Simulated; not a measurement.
Species: Tb3+. Configuration: [Kr] 4d10 4f9 5s1 5p6 (not the ground configuration). Calculated with a radial shooting solver on a logarithmic mesh with Libxc functionals: Dirac Kohn-Sham, SOGGA, spin-unpolarised, spherical densities, finite nucleus; open shells fill j = l - 1/2 first; Fermi nuclear charge, rms radius 5.06 fm.

Normalised radial functions P(r) = r R(r) (large component), r in bohr:

r	5p1/2
0.0008866	0.0028
0.001173	0.0039
0.001552	0.0054
0.002054	0.0076
0.002717	0.0108
0.003567	0.0154
0.004719	0.0225
0.006244	0.0329
0.008262	0.0482
0.01093	0.0700
0.01435	0.0986
0.01898	0.1360
0.02512	0.1782
0.03324	0.2155
0.04397	0.2292
0.05772	0.1942
0.07637	0.0848
0.101	-0.0933
0.1337	-0.2726
0.1755	-0.3254
0.2322	-0.1471
0.3072	0.2136
0.4065	0.4824
0.5379	0.3603
0.706	-0.1334
0.9341	-0.6977
1.236	-0.9610
1.635	-0.8281
2.164	-0.4852
2.84	-0.1958
3.758	-0.0479
4.972	-0.0063

5p1/2: eigenvalue -55.524 eV, 3 radial nodes at r = 0.0881, 0.262, 0.663 bohr, <r> = 1.45 bohr, 90 % of the charge inside 2.12 bohr.

Timing: the run behind this needed 0.19 s of wall time on one thread (processor not recorded).
